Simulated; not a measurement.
`B[NH][AlH][Cl]` + H₂ → `[AlH2][Cl]` + `BN`  (hydrogenolysis of the Al–N bond)

Program: an electronic-structure code. Geometries: PBE0-D4/def2-TZVP. ΔE: electronic, gas phase. CBS: MP2 limit from def2 TZ/QZ plus the TZ coupled-cluster correction, frozen cores. This one scheme is used for every species. DFT in def2-TZVPP. Each species was taken in one conformer, which may not be the lowest. Close contacts that the SMILES don't draw, and that count in the energies: H···Al 1.99 Å in `B[NH][AlH][Cl]`.

| level | ΔE (kJ/mol) |
| --- | --- |
| BLYP | 38.5 |
| CCSD(T)/def2-SVP | 52.0 |

Q: What does CCSD(T)/CBS give? (Estimate.)

A: the program gave: +59.3 kJ/mol. The listed levels differ from it by -20.8, -7.3 kJ/mol.

Q: What do rigid-rotor, harmonic-oscillator terms from PBE0-D4/def2-TZVP frequencies (298.15 K, 1 bar) make of the CCSD(T)/CBS value? (Estimate.)

A: The calculation gave: ΔZPE = +15.0 kJ/mol, ΔH = +70.8 kJ/mol, ΔS = 35 J/(mol·K), ΔG = +60.3 kJ/mol.

Largest T1 diagnostic among the species: 0.012.

From r2SCAN to r2SCAN0 (25 % exact exchange), in def2-TZVPP and without D4, ΔE moves by −4.6 kJ/mol. At CCSD(T), def2-SVP lies −7.3 kJ/mol from the extrapolated value and def2-TZVPP −3.1 kJ/mol.

CCSD(T)/CBS has its own doubt, a few kJ/mol and more with outer-core shells, so smaller differences from it don't rank the levels.

Wall-clock times of runs on species here (2 to 8 atoms): CCSD(T)/def2-SVP single point (4 runs), 0.1 to 1.2 s each; PBE0-D4/def2-TZVP vibrational analysis (4 runs), 0.15 to 60 s each. They ran on 2 to 4 threads of Arm Neoverse V1 or Intel Xeon 6975P-C (where recorded). Some hosts were shared with other jobs. The program was a development build.
